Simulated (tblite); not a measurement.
Species: C4H7FO3Si.
Structure used (GFN2-xTB), in Å, numbered top down from 1:
```xyz
16
C4H7FO3Si angstrom
O      2.709    0.796   -0.652
C      1.949   -0.135   -0.621
C      1.044   -0.408    0.536
O      0.183   -1.536    0.338
C     -0.930   -1.366   -0.429
F     -0.550   -1.066   -1.737
O     -1.863   -0.471   -0.025
C     -1.479    0.917   -0.100
Si     0.040    1.168    1.029
H      1.860   -0.846   -1.460
H      1.677   -0.704    1.378
H     -1.423   -2.349   -0.467
H     -1.286    1.178   -1.147
H     -2.368    1.457    0.222
H      0.797    2.365    0.697
H     -0.368    1.010    2.426
```

Level: GFN2-xTB in tblite, geometry and Hessian alike; calculated harmonic values, unscaled, isolated species. Errors from tens to a few hundred cm⁻¹ against measured bands are possible. Modes of hydrogen on silicon can be 10 to 20 % off. One conformer, not necessarily the lowest.

Harmonic wavenumbers (cm⁻¹): 53.7, 76.6, 139.9, 194.6, 216.9, 266.3, 332.3, 384.7, 456.4, 511.8, 516.9, 552.4, 584.2, 630.6, 656.1, 716.3, 734.9, 760.1, 809.6, 871.3, 905.0, 919.3, 985.8, 1041.4, 1085.4, 1112.0, 1118.2, 1195.2, 1240.0, 1256.5, 1269.1, 1321.5, 1351.0, 1444.1, 1759.1, 2279.0, 2363.1, 2818.7, 2910.3, 2921.8, 2944.9, 2995.8.

A = 1929, B = 1344, C = 1017 MHz; mass 150.015 u (most abundant isotopes); point group C1, symmetry number 1.

Problem. What is the zero-point energy?

Solution. Half the sum of the wavenumbers: 23351 cm⁻¹ = 279.34 kJ/mol.

Problem. Entropy at 350 K, 1 bar (ideal gas, RRHO, classical rotation)?

Solution. Translation 174.68, rotation 124.13, vibration 127.20: S = 426.0 J/(mol K).

Problem. And Cp and H(350 K) − H(0)?

Solution. Cp = 176.76 J/(mol K), of which vibrations give 143.50 (their classical limit is 42 R = 349.2); H(350 K) − H(0) = 35.94 kJ/mol without the zero-point energy, 24.30 from vibrations.

Problem. What must be added to the electronic energy to get the Gibbs energy at 350 K and 1 bar?

Solution. ZPE + [H(350 K) − H(0)] − T·S = 279.34 + 35.94 − 149.10 = 166.18 kJ/mol.

Problem. Which modes carry the vibrational entropy at 350 K?

Solution. 53.7 cm⁻¹: 20.89; 76.6 cm⁻¹: 17.96; 139.9 cm⁻¹: 13.03; 194.6 cm⁻¹: 10.39; 216.9 cm⁻¹: 9.54; 266.3 cm⁻¹: 7.97 J/(mol K); the other 36 give 47.44 together.

Problem. Blend soft modes into free rotors: weight 1/[1 + (100 cm⁻¹/ν̃)⁴] for the oscillator and the rest for a rotor with moment μB/(μ + B), μ = h/(8π²ν), B = 10⁻⁴⁴ kg m². What vibrational entropy results?

Solution. 118.43 J/(mol K) in place of 127.20, which changes −T·S at 350 K by +3.07 kJ/mol.

Problem. How do the functions run with temperature in this model?

Solution. 
```csv
T (K),S (J/(mol K)),Cp (J/(mol K)),H − H(0) (kJ/mol),G − H(0) (kJ/mol),ln q(vib)
150,317.1,90.7,9.02,-38.55,2.36
250,373.8,135.1,20.30,-73.14,4.60
298.15,399.4,156.0,27.31,-91.76,5.72
400,450.8,194.9,45.24,-135.09,8.15
600,541.0,249.3,90.08,-234.51,12.91
900,652.0,297.0,172.73,-414.10,19.62
```

q(vib) and H(0) count from the zero-point level.

Hindered rotation and anharmonicity are outside this model. Other conformers, if any are populated, would add a mixing term that is left out. The structure is chiral; the term R ln 2 for an equal mix with its mirror image is left out.

Hardware: one thread, Arm Neoverse V2 (aarch64), on a shared host. Cost: 0.51 s of wall time. This covers the Hessian and the dipole derivatives.
